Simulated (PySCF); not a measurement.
C₄H₇F₃.
Geometry (GFN2-xTB, Å), atoms numbered from 1 in this order:
```xyz
14
C4H7F3 angstrom
F      1.5563    0.9441    1.0258
C      1.6701   -0.2234    0.3088
C      0.5913   -0.3240   -0.7613
C     -0.8147   -0.5308   -0.1958
C     -1.4024    0.7482    0.3837
F     -1.6394    1.6507   -0.6012
F     -2.6090    0.4886    0.9502
H      1.5996   -1.0405    1.0342
H      2.6674   -0.2104   -0.1414
H      0.8444   -1.1704   -1.4005
H      0.6065    0.5818   -1.3703
H     -1.4861   -0.8660   -0.9894
H     -0.8098   -1.2844    0.5935
H     -0.7748    1.2359    1.1416
```

Theory: TDDFT B3LYP/def2-SVPD, vertical, gas phase, core orbitals frozen in the response in PySCF 2.14.0, density-fitted response routines.

Ground-to-excited transition dipoles (e·a0, same axes as the geometry; the sign carries no meaning), for the states with f of 0.002 or more among the lowest 7:

```tsv
state	E (eV)	μx	μy	μz
S1	8.591	0.173	-0.072	-0.085
S2	8.818	0.236	0.074	-0.077
S3	8.996	-0.055	0.228	-0.047
S4	9.090	-0.209	-0.009	-0.152
S5	9.388	-0.064	-0.160	-0.183
S6	9.438	0.056	0.060	0.079
S7	9.470	0.085	0.086	-0.033
```

Q: What oscillator strength does each state have?

A: f = (2/3) ΔE |μ|² with ΔE in hartree (27.2114 eV).

| state | \|μ\|² (au) | \|μ\| (D) | f |
| --- | --- | --- | --- |
| S1 | 0.043 | 0.52 | 0.009 |
| S2 | 0.067 | 0.66 | 0.014 |
| S3 | 0.057 | 0.61 | 0.013 |
| S4 | 0.067 | 0.66 | 0.015 |
| S5 | 0.063 | 0.64 | 0.015 |
| S6 | 0.013 | 0.29 | 0.003 |
| S7 | 0.016 | 0.32 | 0.004 |

Q: Which bond between heavy atoms lies closest to the direction of the S4 transition dipole?

A: C2–C3, at 9° from it; next C5–F6 at 57°.

Q: What angle do the transition dipoles of S4 and S5 make?

A: |cos θ| = |μa·μb| / (|μa| |μb|) = 0.65, so θ ≈ 49° (taken between 0 and 90°, since the signs are arbitrary).

One conformer stands for the species.

Without π bonds the low states may be Rydberg-like; a valence basis with one diffuse set may place them up to an eV too high.

Run time: the TDDFT B3LYP/def2-SVPD run behind this (14 atoms in its input) took 21 s of wall time on one thread (processor not recorded).
